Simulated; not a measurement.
CH$_{7}$B$_{2}$GaO. Charge 0, multiplicity 1. The bonds changed during the relaxation, so this is another structure than the one it started from.

Cartesian coordinates in Å:
```
B 0.2937 1.4278 0.7190
B 0.2916 -0.0211 0.1679
Ga -1.8275 1.4296 0.6004
O 0.1437 -1.2275 -0.2780
C 1.1741 -2.0276 -0.8620
H 0.6778 1.7146 1.8135
H 0.2473 2.2697 -0.1638
H -2.6258 0.9014 -0.6604
H -2.6332 2.2369 1.6878
H 1.2603 -2.9421 -0.2771
H 2.1243 -1.4926 -0.8666
H 0.8738 -2.2691 -1.8806
```

**Question.** What are the harmonic wavenumbers in cm⁻¹ at PBE0-D4/def2-TZVP (finite differences of forces, unscaled)? (Best estimate.)

**Answer.** The calculation gave: 82, 82, 95, 156, 162, 268, 340, 390, 471, 547, 616, 656, 731, 755, 791, 1037, 1093, 1183, 1197, 1456, 1488, 1497, 1674, 1911, 1930, 2439, 2632, 3068, 3162, 3169.

**Question.** Is this a minimum?

**Answer.** Yes, all 30 modes are real.

**Question.** Give the ideal-gas thermochemistry at 298.15 K and 1 bar (rigid rotor, harmonic oscillator; point group C1, symmetry number 1).

**Answer.** Zero-point energy 209.8 kJ/mol; H(298) − E = 235.0 kJ/mol; entropy 381.7 J/(mol·K), of which translation 169.2, rotation 115.2, vibration 97.3; G(298) − E = 121.2 kJ/mol. Modes under 100 cm⁻¹ are hindered rotations or soft bends, so the harmonic entropy is rough.

**Question.** And at 400, 500, 600, 800 and 1000 K?

**Answer.** 
```csv
T (K),H − E (kJ/mol),S (J/mol/K),G − E (kJ/mol)
400,249.0,422.2,80.2
500,264.9,457.4,36.2
600,282.3,489.2,-11.2
800,321.3,545.1,-114.8
1000,364.4,593.1,-228.7
```

**Question.** Rotational constants (cm⁻¹)?

**Answer.** 0.3367, 0.04097, 0.03743.

Wall-clock times of runs on this molecule (12 atoms): PBE0-D4/def2-TZVP relaxation, 81 s; PBE0-D4/def2-TZVP vibrational analysis, 3.6 min. They ran on 4 threads of Arm Neoverse V1. The hosts were shared with other jobs. The program was a development build.
